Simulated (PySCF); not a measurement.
PySCF input (M06-2X/def2-TZVPD):

```python
from pyscf import gto, scf, dft

mol = gto.M(
    atom='''
    Be   -0.00000000   -0.00000000   -1.40761641
    O     0.00000000    0.00000000    0.00000000
    Be    0.00000000    0.00000000    1.40761641
    ''',
    basis='def2-tzvpd',
    charge=1,
    spin=1,
    symmetry='D2h',
    verbose=4,
)

mf = dft.UKS(mol, xc='m062x').density_fit(auxbasis='def2-universal-jkfit')
mf.grids.level = 4
mf.conv_tol = 1e-9
mf.max_cycle = 100
mf.max_memory = 1500
mf.kernel()
if not mf.converged:
    mf = mf.newton()
    mf.kernel(mf.make_rdm1())
mf.analyze()
```

Output:

```
PySCF version 2.14.0

[INPUT] verbose = 4
[INPUT] num. atoms = 3
[INPUT] num. electrons = 15
[INPUT] charge = 1
[INPUT] spin (= nelec alpha-beta = 2S) = 1
[INPUT] symmetry D2h subgroup None
[INPUT] Mole.unit = angstrom
[INPUT] Symbol           X                Y                Z      unit          X                Y                Z       unit  Magmom
[INPUT]  1 Be     0.000000000000   0.000000000000  -1.407616410000 AA    0.000000000000   0.000000000000  -2.660009503343 Bohr   0.0
[INPUT]  2 O      0.000000000000   0.000000000000   0.000000000000 AA    0.000000000000   0.000000000000   0.000000000000 Bohr   0.0
[INPUT]  3 Be     0.000000000000   0.000000000000   1.407616410000 AA    0.000000000000   0.000000000000   2.660009503343 Bohr   0.0

nuclear repulsion = 27.0675724690081
point group symmetry = Dooh, use subgroup D2h
symmetry origin: [0. 0. 0.]
symmetry axis x: [1. 0. 0.]
symmetry axis y: [0. 1. 0.]
symmetry axis z: [0. 0. 1.]
num. orbitals of irrep Ag = 23
num. orbitals of irrep B1g = 4
num. orbitals of irrep B2g = 8
num. orbitals of irrep B3g = 8
num. orbitals of irrep Au = 2
num. orbitals of irrep B1u = 17
num. orbitals of irrep B2u = 11
num. orbitals of irrep B3u = 11
number of shells = 34
number of NR pGTOs = 117
number of NR cGTOs = 84
basis = def2-tzvpd
ecp = {}

******** <class 'pyscf.df.df_jk.DFSymAdaptedUKS'> ********
method = DFSymAdaptedUKS
initial guess = minao
damping factor = 0
level_shift factor = 0
DIIS = <class 'pyscf.scf.diis.CDIIS'>
diis_start_cycle = 1
diis_space = 8
diis_damp = 0
SCF conv_tol = 1e-09
SCF conv_tol_grad = None
SCF max_cycles = 100
direct_scf = False
number electrons alpha = 8  beta = 7
XC library pyscf.dft.libxc version 7.1.2
    S. Lehtola, C. Steigemann, M. J. T. Oliveira, and M. A. L. Marques,  SoftwareX 7, 1–5 (2018)
XC functionals = m062x
    Y. Zhao and D. G. Truhlar,  Theor. Chem. Acc. 120, 215 (2008)
    Y. Zhao and D. G. Truhlar,  Theor. Chem. Acc. 120, 215 (2008)
radial grids:
    Treutler-Ahlrichs [JCP 102, 346 (1995); DOI:10.1063/1.469408] (M4) radial grids

becke partition: Becke, JCP 88, 2547 (1988); DOI:10.1063/1.454033
pruning grids: <function nwchem_prune>
grids dens level: 4
symmetrized grids: D2h
[...]
beta  HOMO (B3u) = -0.646994310617306  LUMO (Ag) = -0.362240091129102
  HOMO = -0.427026132855  LUMO = -0.362240091129  gap/eV = 1.76292
Extra cycle  E= -104.444322197513  delta_E= -8.53e-14  |g|= 5.2e-07  |ddm|= 7.11e-06
converged SCF energy = -104.444322197513  <S^2> = 0.75183899  2S+1 = 2.0018381
**** SCF Summaries ****
Total Energy =                        -104.444322197512889
Nuclear Repulsion Energy =              27.067572469008091
One-electron Energy =                 -192.372287529724929
Two-electron Energy =                   60.860392863203934
Two-electron Coulomb Energy =           74.947716809065852
DFT Exchange-Correlation Energy =      -14.087323945861918
HOMO-LUMO gap [eV] =                     1.762917990122575
Wave-function symmetry = Ag
alpha occupancy for each irrep:     Ag  B1g  B2g  B3g   Au  B1u  B2u  B3u
                                     4    0    0    0    0    2    1    1
beta  occupancy for each irrep:     Ag  B1g  B2g  B3g   Au  B1u  B2u  B3u
                                     3    0    0    0    0    2    1    1
**** MO energy ****
alpha MO #1 (Ag #1), energy= -19.8412027083157 occ= 1
alpha MO #2 (Ag #2), energy= -4.55636721367712 occ= 1
alpha MO #3 (B1u #1), energy= -4.55635666431888 occ= 1
alpha MO #4 (Ag #3), energy= -1.29823640929018 occ= 1
alpha MO #5 (B1u #2), energy= -0.77648111233377 occ= 1
alpha MO #6 (B2u #1), energy= -0.647686910394494 occ= 1
alpha MO #7 (B3u #1), energy= -0.647686910394493 occ= 1
alpha MO #8 (Ag #4), energy= -0.427026132855417 occ= 1
alpha MO #9 (B1u #3), energy= -0.343885199441913 occ= 0
alpha MO #10 (B2g #1), energy= -0.189677076997502 occ= 0
alpha MO #11 (B3g #1), energy= -0.189677076997502 occ= 0
alpha MO #12 (B2u #2), energy= -0.152286954227493 occ= 0
alpha MO #13 (B3u #2), energy= -0.152286954227493 occ= 0
alpha MO #14 (Ag #5), energy= -0.107511240083032 occ= 0
alpha MO #15 (B1u #4), energy= -0.0903133705313595 occ= 0
alpha MO #16 (Ag #6), energy= -0.0895051640113939 occ= 0
alpha MO #17 (B2u #3), energy= -0.0689013729634671 occ= 0
alpha MO #18 (B3u #3), energy= -0.0689013729634687 occ= 0
alpha MO #19 (B2g #2), energy= -0.0628915457794693 occ= 0
alpha MO #20 (B3g #2), energy= -0.0628915457794725 occ= 0
alpha MO #21 (B1u #5), energy= -0.0355945848356205 occ= 0
alpha MO #22 (Ag #7), energy= 0.00658386489503471 occ= 0
alpha MO #23 (B2u #4), energy= 0.0223439118338555 occ= 0
alpha MO #24 (B3u #4), energy= 0.0223439118338516 occ= 0
alpha MO #25 (B1u #6), energy= 0.0515538376485649 occ= 0
alpha MO #26 (Ag #8), energy= 0.107172854195617 occ= 0
alpha MO #27 (B1g #1), energy= 0.12343009634028 occ= 0
alpha MO #28 (Ag #9), energy= 0.123430482837199 occ= 0
alpha MO #29 (B1u #7), energy= 0.126762009770932 occ= 0
alpha MO #30 (B2g #3), energy= 0.146839680414286 occ= 0
alpha MO #31 (B3g #3), energy= 0.146839680414289 occ= 0
alpha MO #32 (B2u #5), energy= 0.163919471184086 occ= 0
alpha MO #33 (B3u #5), energy= 0.163919471184077 occ= 0
alpha MO #34 (Ag #10), energy= 0.2232776023463 occ= 0
alpha MO #35 (Au #1), energy= 0.231500691157482 occ= 0
alpha MO #36 (B1u #8), energy= 0.231501379916127 occ= 0
alpha MO #37 (B1u #9), energy= 0.295576478566002 occ= 0
alpha MO #38 (Ag #11), energy= 0.324212029151386 occ= 0
alpha MO #39 (B2g #4), energy= 0.339721106187418 occ= 0
alpha MO #40 (B3g #4), energy= 0.339721106187418 occ= 0
alpha MO #41 (B2u #6), energy= 0.410901226917824 occ= 0
alpha MO #42 (B3u #6), energy= 0.410901226917819 occ= 0
alpha MO #43 (B1g #2), energy= 0.422805638800341 occ= 0
alpha MO #44 (Ag #12), energy= 0.422805751375826 occ= 0
alpha MO #45 (B1u #10), energy= 0.485279031434877 occ= 0
alpha MO #46 (Ag #13), energy= 0.493330539712641 occ= 0
alpha MO #47 (Ag #14), energy= 0.610017660835119 occ= 0
alpha MO #48 (B2u #7), energy= 0.637118409171636 occ= 0
alpha MO #49 (B3u #7), energy= 0.637118409171637 occ= 0
alpha MO #50 (B2g #5), energy= 0.686184533283338 occ= 0
alpha MO #51 (B3g #5), energy= 0.686184533283325 occ= 0
alpha MO #52 (B1u #11), energy= 0.705216845319313 occ= 0
alpha MO #53 (B1u #12), energy= 1.00045262801499 occ= 0
alpha MO #54 (Ag #15), energy= 1.15027941438083 occ= 0
alpha MO #55 (Ag #16), energy= 1.5064400140397 occ= 0
alpha MO #56 (B1g #3), energy= 1.5064553598531 occ= 0
alpha MO #57 (B2g #6), energy= 1.55417500498377 occ= 0
alpha MO #58 (B3g #6), energy= 1.55417500498377 occ= 0
alpha MO #59 (Ag #17), energy= 2.23306778813602 occ= 0
alpha MO #60 (B2u #8), energy= 2.52848094066555 occ= 0
alpha MO #61 (B3u #8), energy= 2.52848094066554 occ= 0
alpha MO #62 (B1u #13), energy= 2.95002445835224 occ= 0
alpha MO #63 (Ag #18), energy= 3.06251510609753 occ= 0
alpha MO #64 (B2u #9), energy= 4.87651400343901 occ= 0
alpha MO #65 (B3u #9), energy= 4.87651400343904 occ= 0
alpha MO #66 (B1u #14), energy= 4.89738814181381 occ= 0
alpha MO #67 (Au #2), energy= 4.89744651691638 occ= 0
alpha MO #68 (B2u #10), energy= 4.9349339961389 occ= 0
alpha MO #69 (B3u #10), energy= 4.9349339961389 occ= 0
alpha MO #70 (B1u #15), energy= 5.11772726247414 occ= 0
alpha MO #71 (B2u #11), energy= 5.34774846626948 occ= 0
alpha MO #72 (B3u #11), energy= 5.34774846626948 occ= 0
alpha MO #73 (B2g #7), energy= 5.8270467428161 occ= 0
alpha MO #74 (B3g #7), energy= 5.8270467428161 occ= 0
alpha MO #75 (B1g #4), energy= 6.13246079068127 occ= 0
alpha MO #76 (Ag #19), energy= 6.13249747346734 occ= 0
alpha MO #77 (B2g #8), energy= 6.1945721467586 occ= 0
alpha MO #78 (B3g #8), energy= 6.1945721467586 occ= 0
alpha MO #79 (Ag #20), energy= 6.22356740334454 occ= 0
alpha MO #80 (B1u #16), energy= 6.36344265625048 occ= 0
alpha MO #81 (Ag #21), energy= 6.49000407018021 occ= 0
alpha MO #82 (Ag #22), energy= 7.46346754919436 occ= 0
alpha MO #83 (B1u #17), energy= 7.55115299046492 occ= 0
alpha MO #84 (Ag #23), energy= 43.5315592999407 occ= 0
beta  MO #1 (Ag #1), energy= -19.8405527979342 occ= 1
beta  MO #2 (B1u #1), energy= -4.55152399367978 occ= 1
beta  MO #3 (Ag #2), energy= -4.55148827831916 occ= 1
beta  MO #4 (Ag #3), energy= -1.29705132595489 occ= 1
beta  MO #5 (B1u #2), energy= -0.77719444725031 occ= 1
beta  MO #6 (B2u #1), energy= -0.646994310617308 occ= 1
beta  MO #7 (B3u #1), energy= -0.646994310617306 occ= 1
beta  MO #8 (Ag #4), energy= -0.362240091129102 occ= 0
beta  MO #9 (B1u #3), energy= -0.354297005466193 occ= 0
beta  MO #10 (B2g #1), energy= -0.20279422871968 occ= 0
beta  MO #11 (B3g #1), energy= -0.20279422871968 occ= 0
beta  MO #12 (B2u #2), energy= -0.16234736058204 occ= 0
beta  MO #13 (B3u #2), energy= -0.16234736058204 occ= 0
beta  MO #14 (Ag #5), energy= -0.117344512613762 occ= 0
beta  MO #15 (B2u #3), energy= -0.0460134687018871 occ= 0
beta  MO #16 (B3u #3), energy= -0.0460134687018837 occ= 0
beta  MO #17 (B1u #4), energy= -0.0241349807726543 occ= 0
beta  MO #18 (Ag #6), energy= -0.0100730816232044 occ= 0
[...]
```

This state (charge 1, doublet) is run at the relaxed geometry of the species with charge 0 and multiplicity 3.
